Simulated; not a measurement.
Consider the formal exchange of groups at a Ge–Si bond: `CO[SiH](Cl)[GeH3]` + `C[SiH2]N` → `N[SiH2][CH2][GeH3]` + `CO[SiH2]Cl`.

Calculated with an electronic-structure code (gas phase, PBE0-D4/def2-TZVP geometries, no zero-point term in ΔE). CCSD(T)/CBS adds triple-zeta CCSD(T) − MP2 to the extrapolated MP2 energy (def2 sets, frozen cores). Functionals use def2-TZVPP. For Ge outer-core shells are correlated without core-valence functions, which leaves a few kJ/mol of doubt a bond. Scalar relativity is left out up to krypton. Each species was taken in one conformer, which may not be the lowest.

`CO[SiH](Cl)[GeH3]`:

Cartesian coordinates in Å:
```
C -1.548 -0.964 -0.983
O -1.413 0.108 -0.075
Si -0.212 0.203 1.031
Cl -0.780 1.632 2.384
Ge 1.861 0.858 0.060
H -0.759 -0.947 -1.741
H -2.512 -0.862 -1.482
H -1.521 -1.932 -0.469
H -0.097 -1.092 1.757
H 2.259 -0.122 -1.060
H 2.974 0.851 1.120
H 1.749 2.267 -0.542
```

`C[SiH2]N`:

Cartesian coordinates in Å:
```
C 1.118 -0.462 0.704
Si -0.126 0.670 -0.117
N -1.466 -0.092 -0.881
H 1.926 0.120 1.156
H 1.563 -1.150 -0.020
H 0.649 -1.057 1.492
H 0.578 1.460 -1.165
H -0.681 1.587 0.917
H -1.351 -0.583 -1.752
H -2.210 -0.493 -0.333
```

`N[SiH2][CH2][GeH3]`:

Z-matrix (Å, degrees):
```
Si
C 1 1.872
N 1 1.718 2 115.9
H 1 1.489 2 108.9 3 120.9
H 1 1.488 2 107.6 3 -119.6
Ge 2 1.957 1 113.2 3 48.6
H 2 1.095 1 109.2 3 169.5
H 2 1.094 1 110.6 3 -72.7
H 3 1.006 1 121.3 2 -77.1
H 3 1.006 1 121.5 2 73.7
H 6 1.540 2 111.1 1 165.3
H 6 1.539 2 110.2 1 -74.3
H 6 1.541 2 110.1 1 45.1
```

`CO[SiH2]Cl`:

Z-matrix (Å, degrees):
```
C
O 1 1.412
H 1 1.090 2 108.0
H 1 1.094 2 110.9 3 -119.3
H 1 1.096 2 111.5 3 119.3
Si 2 1.626 1 124.4 3 -170.8
Cl 6 2.057 2 111.0 1 -62.5
H 6 1.474 2 106.8 1 179.2
H 6 1.483 2 111.2 1 55.3
```

CCSD(T)/CBS gives +2.1 kcal/mol.

Another level gave +4.2 kcal/mol. Which?
A. HF/def2-TZVPP
B. ωB97M-V/def2-TZVPP
C. PBE-D4/def2-TZVPP
D. r2SCAN/def2-TZVPP

D. r2SCAN 4.2, HF/def2-TZVPP 1.1, PBE-D4 5.5, ωB97M-V 2.4 kcal/mol.

Largest T1 diagnostic among the species: 0.012.

From PBE to PBE0 (25 % exact exchange), in def2-TZVPP and without D4, ΔE moves by −1.1 kcal/mol.

CCSD(T)/CBS has its own doubt, a few kJ/mol and more with outer-core shells, so smaller differences from it don't rank the levels.

Wall-clock times of runs on species here (9 to 13 atoms): PBE-D4/def2-TZVPP single point (4 runs), 2.6 to 8 s each on 2 to 4 threads; B97M-V/def2-TZVPP single point (3 runs), 10 to 25 s each on 2 threads; PBE0-D4/def2-TZVP relaxation (4 runs), 20 to 55 s each on 2 to 4 threads, plus one NVIDIA H100 GPU for one of the runs; PBE0-D4/def2-TZVP vibrational analysis (2 runs), 96 s to 2 min each on 2 threads. The processor was Arm Neoverse V2 (where recorded). Some hosts and some GPUs were shared, so the times are rough. The program was a development build.
